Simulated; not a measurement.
The radium ion Ra67+, 21 electrons, occupied as [Ar] 3d3. Calculated with a radial shooting solver on a logarithmic mesh with Libxc functionals: scalar-relativistic Kohn-Sham, SCAN, spin-polarised, spherical densities, finite nucleus; open shells are filled with parallel spins first (spin-orbit coupling, left out, can overturn this in heavy ions); meta-GGA in the generalised Kohn-Sham scheme; Fermi nuclear charge, rms radius 5.7211 fm.

Unscreened Slater integrals over Kohn-Sham orbitals (eV). They are taken over the spin-up orbitals.

integral,value
"F0(3d,3d)",181.88
"F2(3d,3d)",94.187
"F4(3d,3d)",60.976
"F0(3d,3p)",168.97
"F2(3d,3p)",81.023
"G1(3d,3p)",85.828
"G3(3d,3p)",57.717
"F0(3d,3s)",169.58
"G2(3d,3s)",69.072
"F0(3d,2p)",229.81
"F2(3d,2p)",70.085
"G1(3d,2p)",66.354
"G3(3d,2p)",38.209
"F0(3p,3p)",161.71
"F2(3p,3p)",80.550
"F0(3p,3s)",161.87
"G1(3p,3s)",105.38
"F0(3p,2p)",214.53
"F2(3p,2p)",55.040
"G0(3p,2p)",22.286
"G2(3p,2p)",24.593
"F0(3s,3s)",162.42
"F0(3s,2p)",212.16
"G1(3s,2p)",22.343
"F0(2p,2p)",443.24
"F2(2p,2p)",208.51

Derived for the open shells (J is the average intra-shell exchange parameter used in DFT+U). 3d: Racah B = F2/49 - 5 F4/441 = 1.231 eV, C = 35 F4/441 = 4.839 eV, C/B = 3.93, F4/F2 = 0.647, J = (F2 + F4)/14 = 11.08 eV.

Time and hardware: the calculation behind this needed 0.12 s of wall time on one thread (processor not recorded).
